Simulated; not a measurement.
Mn V, 21 electrons, occupied as [Ar] 3d3. Method: non-relativistic Kohn-Sham, BLYP, spin-polarised, spherical densities, point nucleus; open shells are filled with parallel spins first; computed with a radial shooting solver on a logarithmic mesh with Libxc functionals.

Radial electron density D(r) = 4 pi r^2 rho(r):

| r (bohr) | D(r) (e/bohr) | spin D(r) |
|---|---|---|
| 0.004107 | 1.824 | -0.000104 |
| 0.005221 | 2.789 | -0.000159 |
| 0.006584 | 4.143 | -0.000236 |
| 0.00837 | 6.124 | -0.000349 |
| 0.01064 | 8.836 | -0.000502 |
| 0.01342 | 12.24 | -0.000695 |
| 0.01706 | 16.50 | -0.000936 |
| 0.02169 | 21.21 | -0.00120 |
| 0.02757 | 25.68 | -0.00147 |
| 0.03477 | 28.82 | -0.00167 |
| 0.0442 | 29.86 | -0.00179 |
| 0.05618 | 28.32 | -0.00171 |
| 0.07085 | 25.36 | -0.000895 |
| 0.09007 | 23.24 | 0.00296 |
| 0.1145 | 24.52 | 0.0174 |
| 0.1444 | 28.91 | 0.0595 |
| 0.1836 | 32.85 | 0.171 |
| 0.2334 | 31.11 | 0.416 |
| 0.2943 | 23.31 | 0.846 |
| 0.3741 | 14.47 | 1.52 |
| 0.4756 | 11.29 | 2.32 |
| 0.5998 | 13.20 | 2.96 |
| 0.7625 | 14.23 | 3.08 |
| 0.9694 | 10.88 | 2.54 |
| 1.222 | 5.832 | 1.66 |
| 1.554 | 2.090 | 0.802 |
| 1.976 | 0.5078 | 0.274 |
| 2.491 | 0.08802 | 0.0636 |
| 3.167 | 0.008817 | 0.00777 |

D(r) has 3 maxima, at r = 0.0431, 0.196, 0.721 bohr, and minima at 0.0945, 0.472 bohr, inside which lie 2.13, 10.59 electrons.

Cost: the calculation behind this took 0.1 s on one thread (processor not recorded).
